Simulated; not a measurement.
Reactions of CH5ISn (`[CH3][SnH2][I]`).

Gas-phase electronic energies from the program, PBE0-D4/def2-TZVP geometries. CBS: MP2 limit from def2 TZ/QZ plus the TZ coupled-cluster correction, frozen cores. This one scheme is used for every species, atoms too. For atomizations the MP2-based limit and the directly extrapolated one differ by several kJ/mol either way, and by 10 to 25 for some Ge, Se and Sn compounds, so smaller differences from it don't rank the levels. Functionals use def2-TZVPP. No spin–orbit coupling; open shells (•) take unrestricted orbitals. Spin–orbit coupling would lower the free atoms: a little for C; strongly for I, Sn. def2 core potentials past Kr. Bonds to Br, Hf, I, Sn are less sure, by a few kJ/mol each and by 10 to 20 or more in all where they break to atoms, as the def2 sets lack core-valence functions. Scalar relativity is left out up to krypton. One conformer a species, not always the lowest.

```json
{"reaction": "`[CH3][SnH2][I]` + ethanol → `CC[O][SnH2][CH3]` + HI", "PBE0-D4 (kcal/mol)": "25.4", "r2SCAN-D4 (kcal/mol)": "23.4", "CCSD(T)/CBS(def2) (kcal/mol)": "23.7"}
{"reaction": "`[CH3][SnH2][I]` + `[OH]`• → `[CH3][SnH][I]`• + H₂O", "PBE0-D4 (kcal/mol)": "-47.6", "r2SCAN-D4 (kcal/mol)": "-47.8", "CCSD(T)/CBS(def2) (kcal/mol)": "-47.5"}
{"reaction": "`[CH3][SnH2][I]` + `F[SiH2]I` → `[CH3][SnH2][SiH2]F` + I₂", "PBE0-D4 (kcal/mol)": "43.8", "r2SCAN-D4 (kcal/mol)": "45.6", "CCSD(T)/CBS(def2) (kcal/mol)": "45.1"}
{"reaction": "`[CH3][SnH2][I]` + `COCBCl` → `[Cl][SnH2][I]` + `CBCOC`", "PBE0-D4 (kcal/mol)": "-4.6", "r2SCAN-D4 (kcal/mol)": "-5.0", "CCSD(T)/CBS(def2) (kcal/mol)": "-3.6"}
{"reaction": "`[CH3][SnH2][I]` + `[CH3][Hf]([F])([F])[Cl]` → `[CH3][SnH2][CH3]` + `[F][Hf]([F])([Cl])[I]`", "PBE0-D4 (kcal/mol)": "-9.8", "r2SCAN-D4 (kcal/mol)": "-10.2", "CCSD(T)/CBS(def2) (kcal/mol)": "-10.0"}
{"reaction": "`[CH3][SnH2][I]` + `C[C@H](Br)[C@@H](C)Br` → `[SnH3][I]` + `CC(Br)C(C)(C)Br`", "PBE0-D4 (kcal/mol)": "5.8", "r2SCAN-D4 (kcal/mol)": "5.7", "CCSD(T)/CBS(def2) (kcal/mol)": "6.5"}
{"reaction": "`[CH3][SnH2][I]` + `N[SiH3]` → `[CH3][SnH2][NH][SiH3]` + HI", "PBE0-D4 (kcal/mol)": "27.8", "r2SCAN-D4 (kcal/mol)": "27.3", "CCSD(T)/CBS(def2) (kcal/mol)": "26.6"}
{"reaction": "`[CH3][SnH2][I]` → C• + 5 H• + I• + Sn•", "PBE0-D4 (kcal/mol)": "553.7", "r2SCAN-D4 (kcal/mol)": "555.7", "CCSD(T)/CBS(def2) (kcal/mol)": "563.3"}
{"reaction": "`[CH3][SnH2][I]` + HCl → `[Cl][SnH2][I]` + CH₄", "PBE0-D4 (kcal/mol)": "-25.4", "r2SCAN-D4 (kcal/mol)": "-26.6", "CCSD(T)/CBS(def2) (kcal/mol)": "-24.5"}
{"reaction": "`[CH3][SnH2][I]` + H₂ → `[SnH3][I]` + CH₄", "PBE0-D4 (kcal/mol)": "-9.2", "r2SCAN-D4 (kcal/mol)": "-8.8", "CCSD(T)/CBS(def2) (kcal/mol)": "-7.0"}
```

Largest T1 diagnostic: 0.015, for `[CH3][Hf]([F])([F])[Cl]`.

Wall-clock times of runs on species here (2 to 17 atoms): PBE0-D4/def2-TZVPP single point (24 runs), 0.05 to 16 s each on 2 to 4 threads, plus one NVIDIA H100 GPU for 3 of the runs; r2SCAN-D4/def2-TZVPP single point (24 runs), 0.2 to 20 s each on 2 to 4 threads, plus one NVIDIA H100 GPU for 3 of the runs; PBE0-D4/def2-TZVP relaxation (24 runs), 0.15 to 98 s each on 2 to 4 threads, plus one NVIDIA H100 GPU for 4 of the runs; CCSD(T)/def2-TZVPP single point (24 runs), 0.1 s to 6.3 min each on 2 to 4 threads, plus one NVIDIA H100 GPU for 4 of the runs; PBE0-D4/def2-TZVP vibrational analysis (20 runs), 0.15 s to 3.5 min each on 2 to 4 threads, plus one NVIDIA H100 GPU for 2 of the runs. They ran on various AMD EPYC, Arm Neoverse and Intel Xeon processors (where recorded). Some hosts and some GPUs were shared, and the program was a development build.
